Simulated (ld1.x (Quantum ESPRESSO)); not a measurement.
Pa (Z = 91): what ld1.x (Quantum ESPRESSO) 7.5 does with a changed input

Command:

```bash
ld1.x < Pa.in > Pa.out
```

Input:

```
&input
   title='Pa', zed=91., rel=1, dft='PBESOL', iswitch=3,
   config='[Rn] 5f2 6d1 7s1 7p0',
   nld=4, rlderiv=4.50, eminld=-6.0, emaxld=5.0, deld=0.02
 /
 &inputp
   pseudotype=2, tm=.true., lloc=0,
   nlcc=.false.,
   file_pseudopw='Pa.UPF', file_wfcaegen='ae.wfc', file_wfcncgen='nc.wfc', file_beta='beta', file_chi='chi'
 /
4
6P  2  1   6.00   0.00  2.95  2.95  0.0
6D  3  2   1.00   0.00  4.15  4.15  0.0
5F  4  3   2.00   0.30  1.40  1.40  0.0
6S  1  0   2.00   0.00  1.70  1.70  0.0
 &test
   configts(1)='5f2 6s2 6p6 6d1 7s1 7p0'
 /
```

Output:

```
Program LD1 v.7.5

 %%%%%%%%%%%%%%%%%%%%%%%%%%%%%%%%%%%%%%%%%%%%%%%%%%%%%%%%%%%%%%%%%%%%%%%%%%%%%%
     Error in routine ld1_readin (1):
     unbound states must be empty
 %%%%%%%%%%%%%%%%%%%%%%%%%%%%%%%%%%%%%%%%%%%%%%%%%%%%%%%%%%%%%%%%%%%%%%%%%%%%%%

     stopping ...
```

Q: This input was made by a single change from one that runs to its end. What was changed?

A: The change: an energy typed for the occupied state 5F. The program refuses the input: "ld1_readin: unbound states must be empty".
